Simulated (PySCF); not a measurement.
Magnetic susceptibility: `CP1(=N)CC=CC1`, C5H10NP

Molfile (atoms numbered from 1):
```
C5H10NP
     RDKit          3D

 17 17  0  0  0  0  0  0  0  0999 V2000
    1.6600   -0.5719    0.8159 C   0  0  0  0  0  0  0  0  0  0  0  0
    0.7305    0.2590   -0.5018 P   0  0  0  0  0  5  0  0  0  0  0  0
    1.7720    0.8058   -1.5193 N   0  0  0  0  0  0  0  0  0  0  0  0
   -0.6186   -0.9556   -0.9483 C   0  0  0  0  0  0  0  0  0  0  0  0
   -1.6382   -0.7555    0.1231 C   0  0  0  0  0  0  0  0  0  0  0  0
   -1.5776    0.3842    0.7965 C   0  0  0  0  0  0  0  0  0  0  0  0
   -0.4971    1.3371    0.4061 C   0  0  0  0  0  0  0  0  0  0  0  0
    2.3357    0.1570    1.2586 H   0  0  0  0  0  0  0  0  0  0  0  0
    2.2498   -1.3640    0.3590 H   0  0  0  0  0  0  0  0  0  0  0  0
    0.9910   -0.9805    1.5703 H   0  0  0  0  0  0  0  0  0  0  0  0
    1.3866    1.2982   -2.3133 H   0  0  0  0  0  0  0  0  0  0  0  0
   -1.0153   -0.6904   -1.9345 H   0  0  0  0  0  0  0  0  0  0  0  0
   -0.2473   -1.9811   -1.0055 H   0  0  0  0  0  0  0  0  0  0  0  0
   -2.3710   -1.5239    0.3158 H   0  0  0  0  0  0  0  0  0  0  0  0
   -2.2562    0.6411    1.5951 H   0  0  0  0  0  0  0  0  0  0  0  0
   -0.8668    2.1025   -0.2853 H   0  0  0  0  0  0  0  0  0  0  0  0
   -0.0445    1.8499    1.2576 H   0  0  0  0  0  0  0  0  0  0  0  0
  1  2  1  0
  2  3  2  0
  2  4  1  0
  4  5  1  0
  5  6  2  0
  6  7  1  0
  7  2  1  0
  1  8  1  0
  1  9  1  0
  1 10  1  0
  3 11  1  0
  4 12  1  0
  4 13  1  0
  5 14  1  0
  6 15  1  0
  7 16  1  0
  7 17  1  0
M  END
```

Computed, not measured: PySCF 2.14.0, GIAO HF/pcSseg-1 magnetisability, rotational g tensor and spin-rotation constants, non-relativistic, gas phase. Geometry: GFN2-xTB.

**Question.** How diamagnetic is it, and how anisotropic?

**Answer.** Isotropic -1301 × 10⁻³⁰ J/T², or -78.3 × 10⁻⁶ cm³/mol; principal values -1359, -1302, -1242 × 10⁻³⁰ J/T², anisotropy 101 × 10⁻³⁰ J/T² (root of half the summed squared differences of the principal values). The susceptibility is in cgs units.

**Question.** Split it along the inertial axes a, b, c into diamagnetic and paramagnetic parts about the centre of mass, with the quadrupole moment.

**Answer.** 
```tsv
axis	χ (10⁻⁶ cm³/mol)	diamagnetic (10⁻⁶ cm³/mol)	paramagnetic (10⁻⁶ cm³/mol)	summed x² of all electrons (Å²)	quadrupole Θ (D Å)
a	-78.7	-466.4	387.7	127.9	-13.26
b	-74.8	-768.5	693.7	56.7	+6.50
c	-81.5	-782.9	701.4	53.3	+6.76
```
Anisotropies 2χaa − χbb − χcc = -1.2 and 2χbb − χaa − χcc = +10.6 × 10⁻⁶ cm³/mol. Θ is traceless in Buckingham's convention.

**Question.** And the rotational g tensor?

**Answer.** 
```
axis  rotational constant (GHz)        g  nuclear part  electronic part
   a                     3.6153  -0.0124        0.6460          -0.6584
   b                     1.8588  -0.0200        0.5858          -0.6058
   c                     1.8140  -0.0140        0.5838          -0.5978
```
Asymmetric top; isotopes 12C, 1H, 14N, 31P; no vibrational averaging.

The PySCF run behind this (17 atoms in its input) took 14 s of wall time on one thread of Arm Neoverse V1, with a peak memory of 0.79 GiB. The host was shared with other jobs.
